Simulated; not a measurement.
Species: U3+. Configuration: [Rn] 5f2.5 6d0.5 (fractional occupations, a model configuration).

Calculated with a radial shooting solver on a logarithmic mesh with Libxc functionals: Dirac Kohn-Sham, PBE, spin-unpolarised, spherical densities, finite nucleus; open shells fill j = l - 1/2 first; Fermi nuclear charge, rms radius 5.8571 fm.

Energy parts (hartree):
total: -28063.4892
kinetic: 34314.6404
electron-nucleus: -72290.7899
Hartree: 10390.3307
exchange-correlation: -477.6704

Orbitals (lengths in bohr, moments of r in powers of bohr):
[
 {"orbital": "1s1/2", "occ.": "2", "eigenvalue (hartree)": "-4250.799", "<r^4>": "1.964e-07", "<r^2>": "0.0002621", "<r>": "0.01366", "<1/r>": "122.4", "small-component weight": "1.27e-01"},
 {"orbital": "2s1/2", "occ.": "2", "eigenvalue (hartree)": "-794.6945", "<r^4>": "0.00002664", "<r^2>": "0.003861", "<r>": "0.05655", "<1/r>": "30.96", "small-component weight": "3.00e-02"},
 {"orbital": "2p1/2", "occ.": "2", "eigenvalue (hartree)": "-767.1625", "<r^4>": "0.00001520", "<r^2>": "0.002657", "<r>": "0.04577", "<1/r>": "30.95", "small-component weight": "3.02e-02"},
 {"orbital": "2p3/2", "occ.": "4", "eigenvalue (hartree)": "-626.5356", "<r^4>": "0.00002872", "<r^2>": "0.003822", "<r>": "0.05599", "<1/r>": "22.79", "small-component weight": "2.55e-02"},
 {"orbital": "3s1/2", "occ.": "2", "eigenvalue (hartree)": "-201.2891", "<r^4>": "0.0009473", "<r^2>": "0.02497", "<r>": "0.1472", "<1/r>": "11.27", "small-component weight": "1.03e-02"},
 {"orbital": "3p1/2", "occ.": "2", "eigenvalue (hartree)": "-188.5826", "<r^4>": "0.0008021", "<r^2>": "0.02241", "<r>": "0.1382", "<1/r>": "11.19", "small-component weight": "1.03e-02"},
 {"orbital": "3p3/2", "occ.": "4", "eigenvalue (hartree)": "-156.1840", "<r^4>": "0.001275", "<r^2>": "0.02853", "<r>": "0.1566", "<1/r>": "9.030", "small-component weight": "8.89e-03"},
 {"orbital": "3d3/2", "occ.": "4", "eigenvalue (hartree)": "-135.7497", "<r^4>": "0.0008071", "<r^2>": "0.02141", "<r>": "0.1351", "<1/r>": "8.934", "small-component weight": "8.79e-03"},
 {"orbital": "3d5/2", "occ.": "6", "eigenvalue (hartree)": "-129.1738", "<r^4>": "0.0009216", "<r^2>": "0.02304", "<r>": "0.1405", "<1/r>": "8.498", "small-component weight": "8.44e-03"},
 {"orbital": "4s1/2", "occ.": "2", "eigenvalue (hartree)": "-51.95880", "<r^4>": "0.01924", "<r^2>": "0.1158", "<r>": "0.3201", "<1/r>": "4.831", "small-component weight": "3.73e-03"},
 {"orbital": "4p1/2", "occ.": "2", "eigenvalue (hartree)": "-46.19719", "<r^4>": "0.01957", "<r^2>": "0.1155", "<r>": "0.3183", "<1/r>": "4.724", "small-component weight": "3.64e-03"},
 {"orbital": "4p3/2", "occ.": "4", "eigenvalue (hartree)": "-37.75125", "<r^4>": "0.02983", "<r^2>": "0.1430", "<r>": "0.3548", "<1/r>": "3.983", "small-component weight": "3.11e-03"},
 {"orbital": "4d3/2", "occ.": "4", "eigenvalue (hartree)": "-28.49166", "<r^4>": "0.03136", "<r^2>": "0.1425", "<r>": "0.3516", "<1/r>": "3.803", "small-component weight": "2.90e-03"},
 {"orbital": "4d5/2", "occ.": "6", "eigenvalue (hartree)": "-26.93761", "<r^4>": "0.03524", "<r^2>": "0.1513", "<r>": "0.3626", "<1/r>": "3.650", "small-component weight": "2.77e-03"},
 {"orbital": "4f5/2", "occ.": "6", "eigenvalue (hartree)": "-14.77254", "<r^4>": "0.03775", "<r^2>": "0.1452", "<r>": "0.3520", "<1/r>": "3.382", "small-component weight": "2.43e-03"},
 {"orbital": "4f7/2", "occ.": "8", "eigenvalue (hartree)": "-14.36773", "<r^4>": "0.03996", "<r^2>": "0.1496", "<r>": "0.3575", "<1/r>": "3.325", "small-component weight": "2.38e-03"},
 {"orbital": "5s1/2", "occ.": "2", "eigenvalue (hartree)": "-12.23868", "<r^4>": "0.3491", "<r^2>": "0.4990", "<r>": "0.6681", "<1/r>": "2.142", "small-component weight": "1.20e-03"},
 {"orbital": "5p1/2", "occ.": "2", "eigenvalue (hartree)": "-9.99743", "<r^4>": "0.4196", "<r^2>": "0.5421", "<r>": "0.6948", "<1/r>": "2.031", "small-component weight": "1.10e-03"},
 {"orbital": "5p3/2", "occ.": "4", "eigenvalue (hartree)": "-8.00048", "<r^4>": "0.6448", "<r^2>": "0.6717", "<r>": "0.7736", "<1/r>": "1.758", "small-component weight": "9.24e-04"},
 {"orbital": "5d3/2", "occ.": "4", "eigenvalue (hartree)": "-4.70097", "<r^4>": "1.100", "<r^2>": "0.8536", "<r>": "0.8670", "<1/r>": "1.535", "small-component weight": "7.33e-04"},
 {"orbital": "5d5/2", "occ.": "6", "eigenvalue (hartree)": "-4.40407", "<r^4>": "1.251", "<r^2>": "0.9094", "<r>": "0.8949", "<1/r>": "1.479", "small-component weight": "6.94e-04"},
 {"orbital": "5f5/2", "occ.": "2.5", "eigenvalue (hartree)": "-1.01263", "<r^4>": "10.24", "<r^2>": "2.276", "<r>": "1.373", "<1/r>": "0.9618", "small-component weight": "3.17e-04"},
 {"orbital": "5f7/2", "occ.": "0", "eigenvalue (hartree)": "-0.97930", "<r^4>": "11.29", "<r^2>": "2.385", "<r>": "1.405", "<1/r>": "0.9395", "small-component weight": "3.04e-04"},
 {"orbital": "6s1/2", "occ.": "2", "eigenvalue (hartree)": "-2.62502", "<r^4>": "8.084", "<r^2>": "2.386", "<r>": "1.463", "<1/r>": "0.9106", "small-component weight": "2.97e-04"},
 {"orbital": "6p1/2", "occ.": "2", "eigenvalue (hartree)": "-1.96676", "<r^4>": "12.60", "<r^2>": "2.944", "<r>": "1.622", "<1/r>": "0.8120", "small-component weight": "2.40e-04"},
 {"orbital": "6p3/2", "occ.": "4", "eigenvalue (hartree)": "-1.62365", "<r^4>": "20.46", "<r^2>": "3.752", "<r>": "1.831", "<1/r>": "0.7037", "small-component weight": "1.90e-04"},
 {"orbital": "6d3/2", "occ.": "0.5", "eigenvalue (hartree)": "-0.85802", "<r^4>": "73.52", "<r^2>": "6.929", "<r>": "2.475", "<1/r>": "0.5118", "small-component weight": "1.02e-04"},
 {"orbital": "6d5/2", "occ.": "0", "eigenvalue (hartree)": "-0.82658", "<r^4>": "83.49", "<r^2>": "7.397", "<r>": "2.558", "<1/r>": "0.4937", "small-component weight": "9.59e-05"}
]

The highest occupied level is 6d3/2 at -23.348 eV. The configuration is held as typed, so some empty levels lie below it. Summed over all electrons, <r^2> = 53.50 bohr^2, which gives a Langevin (diamagnetic) susceptibility term of -42.4 x 10^-6 cm^3/mol. The electron density at the nucleus is 6.135e+06 e/bohr^3. The density falls to 0.001 e/bohr^3 at r = 3.72 bohr.

Cost: the run behind this needed 0.2 s on one thread (processor not recorded).
